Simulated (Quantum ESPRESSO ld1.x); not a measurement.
Task: These are the eigenvalues of the occupied orbitals of an atom or ion with whole-number occupations (hartree). All-electron calculation, Dirac Kohn-Sham, PBEsol, spin-unpolarised, spherical densities, point nucleus. Program: ld1.x of Quantum ESPRESSO 7.5.

orbital  eigenvalue
1s1/2      -4255.66
2s1/2      -794.882
2p1/2      -766.330
2p3/2      -625.658
3s1/2      -200.741
3p1/2      -187.802
3p3/2      -155.391
3d3/2      -134.969
3d5/2      -128.395
4s1/2      -51.2422
4p1/2      -45.4229
4p3/2      -36.9698
4d3/2      -27.7215
4d5/2      -26.1678
4f5/2      -14.0121
4f7/2      -13.6074
5s1/2      -11.5011
5p1/2      -9.24488
5p3/2      -7.24268
5d3/2      -3.94957
5d5/2      -3.65312
6s1/2      -1.91252
6p1/2      -1.26522
6p3/2      -0.94250
5f5/2      -0.29824
6d3/2      -0.26596

Which element is it, and in what charge state? The configuration may be excited. Open shells, if any, fill j = l - 1/2 first.

Result: Z = 92, uranium, charge +1: U+ in [Rn] 5f3 6d2. The list shows which subshells hold electrons but not how many an open one holds; the 1s level, -4255.7 hartree, gives Z - s = 92.3 by -(Z - s)^2/2, which with screening and relativity narrows Z to a few neighbours, and the depths of the outer levels then fix element, charge and occupations together.

Cost: the run behind this took 2.2 s of wall time on one thread (processor not recorded).
